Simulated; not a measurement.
Reactions of CH$_{2}$BrFO$_{2}$Si (`O=CO[SiH](F)Br`).

Computed with an electronic-structure code on PBE0-D4/def2-TZVP structures; ΔE is electronic, products minus reactants. CCSD(T)/CBS is the MP2 limit (def2-TZVPP, def2-QZVPP) plus CCSD(T) − MP2 in def2-TZVPP, frozen cores. This one scheme is used for every species, atoms too. Functionals use def2-TZVPP. Open shells (•) are unrestricted, without spin–orbit coupling. Spin–orbit coupling would lower the free atoms: a little for C, F, O, Si; clearly for Br. For Br outer-core shells are correlated without core-valence functions, so the limit isn't a true one: a few kJ/mol of doubt a bond, and 10 to 20 or more in all where bonds break to atoms. Scalar relativity is left out up to krypton. One conformer a species, not always the lowest. Close contacts that the SMILES don't draw, and that count in the energies: S···B 2.17 Å in `BC=S`; Br···B 2.66 Å in `B[SiH](F)Br`.

```csv
reaction,ωB97X-V (kJ/mol),CCSD(T)/CBS(def2) (kJ/mol)
`O=CO[SiH](F)Br` + `CBCF` → `O=CO[SiH2]F` + `CB(Br)CF`,1,0
`O=CO[SiH](F)Br` + `N[SiH3]` → `F[SiH](Br)N[SiH3]` + `O=CO`,6,7
`O=CO[SiH](F)Br` + CH₃NH₂ → `CN[SiH](F)Br` + `O=CO`,11,14
`O=CO[SiH](F)Br` + `BC=S` → `B[SiH](F)Br` + `O=COC=S`,180,193
`O=CO[SiH](F)Br` → Br• + C• + F• + 2 H• + 2 O• + Si•,3327,3334
`O=CO[SiH](F)Br` + H–F → `F[SiH](F)Br` + `O=CO`,-62,-55
`O=CO[SiH](F)Br` + `CC` → `CC[SiH](F)Br` + `O=CO`,83,87
`O=CO[SiH](F)Br` + `C#CC=C` → `C=C[SiH](F)Br` + `C#COC=O`,189,200
`O=CO[SiH](F)Br` + `C=C` → `C=C[SiH](F)Br` + `O=CO`,77,80
`O=CO[SiH](F)Br` + H₂ → `O=CO[SiH2]F` + HBr,74,79
```

Largest T1 diagnostic: 0.021, for `BC=S`.

Wall times of runs on species here (2 to 11 atoms): PBE0-D4/def2-TZVPP single point (22 runs), 0.05 to 6.5 s each on 2 to 4 threads; PBE0-D4/def2-TZVP vibrational analysis (16 runs), 0.15 s to 2.3 min each on 2 to 4 threads, plus one NVIDIA H100 GPU for one of the runs. They ran on various AMD EPYC, Arm Neoverse and Intel Xeon processors (where recorded). Some hosts and some GPUs were shared with other jobs. The program was a development build.
